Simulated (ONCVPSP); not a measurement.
# curium: excitation energies, all-electron against ONCV

```
Element                 : curium (Cm)
Generator               : ONCVPSP 4.0.1
Type                    : optimised norm-conserving Vanderbilt (ONCV)
Functional              : PBEsol
Relativity              : scalar-relativistic
Frozen core             : [Xe] 4f14
Valence charge          : 28
Reference configuration : 5d10 5f7 6s2 6p6 6d1 7s2
Partial waves           : 6s+7s: rc 2.45 bohr, ncon 3, nbas 6, qcut 4.3 1/bohr, 3 projectors, debl 1.2 Ha; 6p: rc 2.50 bohr, ncon 5, nbas 10, qcut 4.9 1/bohr, 2 projectors, debl 0.5 Ha; 5d+6d: rc 1.20 bohr, ncon 4, nbas 8, qcut 11.6 1/bohr, 2 projectors; 5f: rc 1.70 bohr, ncon 5, nbas 10, qcut 11.8 1/bohr, 1 projector
Local potential         : polynomial inside 1.15 bohr (lpopt 3, dvloc0 0 Ha)
Core correction         : polynomial model core, fcfact 0.7
```

In the p channel the program set the typed energies aside and used -0.955, 0.250 Ha.

Energies are relative to the spin-unpolarised reference configuration 5d10 5f7 6s2 6p6 6d1 7s2; without spin polarisation the order of configurations can differ from experiment. Not all tests gave a result: 1 of 4 tests not solved or not reliable.

| valence configuration | charge | ΔE all-electron (eV) | error AE − PS (meV) |
| --- | --- | --- | --- |
| 5d10 5f7 6s2 6p6 6d1 7s1 | +1 | 7.179 | -4.7 |
| 5d10 5f7 6s2 6p6 6d1 7s0 | +2 | 19.986 | -15 |
| 5d10 5f7 6s1 6p6 6d1 7s2 | +1 | 61.424 | -321 |

Note: ghosts flagged at negative energy: s at -0.75 eV; GHOST(+) flagged for p at 40.5 eV. A true bound ghost makes a file unfit for plane-wave use.

The ONCVPSP run behind this took 6.3 s (wall time) on one thread (processor not recorded).
